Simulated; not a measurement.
Reactions of BH4NSe (`NB[SeH]`).

Isolated molecules relaxed with PBE0-D4/def2-TZVP; ΔE leaves out vibrations. CCSD(T)/CBS is the MP2 limit (def2-TZVPP, def2-QZVPP) plus CCSD(T) − MP2 in def2-TZVPP, frozen cores. This one scheme is used for every species. DFT in def2-TZVPP. For Ge, Se outer-core shells are correlated without core-valence functions, which leaves a few kJ/mol of doubt a bond. Scalar relativity is left out up to krypton. Each species was taken in one conformer, which may not be the lowest.

```
                                                                    reaction  ωB97M-V (eV)  HF/CBS(def2) (eV)  CCSD/CBS(def2) (eV)  r2SCAN-D4 (eV)
                                       `NB[SeH]` + `BBO` → `BBB[SeH]` + `NO`          4.78               5.00                 4.83            4.65
                               `NB[SeH]` + `FCC(F)F` → `FB[SeH]` + `NCC(F)F`         -0.35              -0.34                -0.38           -0.36
                       `NB[SeH]` + `B[SiH](F)OC` → `BBN` + `CO[SiH](F)[SeH]`         -0.14              -0.07                -0.10           -0.15
       `NB[SeH]` + `[CH3][AlH][O][SiH3]` → `[CH3][AlH][O]BN` + `[SiH3][SeH]`         -0.11              -0.07                -0.07           -0.11
           `NB[SeH]` + `C=C([SiH3])C(=O)S` → `C=C([SiH3])BN` + `O=C(S)[SeH]`          0.61               0.67                 0.65            0.57
 `NB[SeH]` + `[OH][GeH2][SiH2][SiH3]` → `NB[SiH2][SiH3]` + `[OH][GeH2][SeH]`          0.20               0.15                 0.23            0.22
                                `NB[SeH]` + dimethylamine → `CN(C)BN` + H₂Se         -0.42              -0.38                -0.38           -0.38
                     `NB[SeH]` + `C=[N][AlH2]` → `[AlH2]/[N]=C\[SeH]` + `BN`          0.69               0.77                 0.75            0.62
                                       `NB[SeH]` + `CBC` → `CBBN` + `C[SeH]`          1.50               1.46                 1.49            1.53
`NB[SeH]` + `[CH3][GeH]([F])[GeH3]` → `[CH3][GeH]([F])[SeH]` + `N[BH][GeH3]`          0.25               0.26                 0.25            0.28
```

**Question.** Give the CCSD(T)/CBS values in the same order. (Best estimate.)

**Answer.** The calculation gave: 4.80, -0.39, -0.10, -0.07, 0.63, 0.24, -0.38, 0.71, 1.50, 0.25 eV.

Largest T1 diagnostic: 0.016, for `C=C([SiH3])C(=O)S`.

Wall-clock times of runs on species here (3 to 14 atoms): PBE0-D4/def2-TZVPP single point (31 runs), 0.51 to 6 s each on 2 to 4 threads; CCSD(T)/def2-QZVPP single point (3 runs), 7.5 to 18 s each on 2 threads, plus one NVIDIA H100 GPU for one of the runs; MP2/def2-QZVPP single point (28 runs), 4.1 to 43 s each on 2 to 4 threads, plus one NVIDIA H100 GPU for one of the runs; PBE0-D4/def2-TZVP vibrational analysis (26 runs), 4.5 s to 3.6 min each on 2 to 4 threads. They ran on various AMD EPYC, Arm Neoverse and Intel Xeon processors (where recorded). Some hosts and some GPUs were shared with other jobs. The program was a development build.
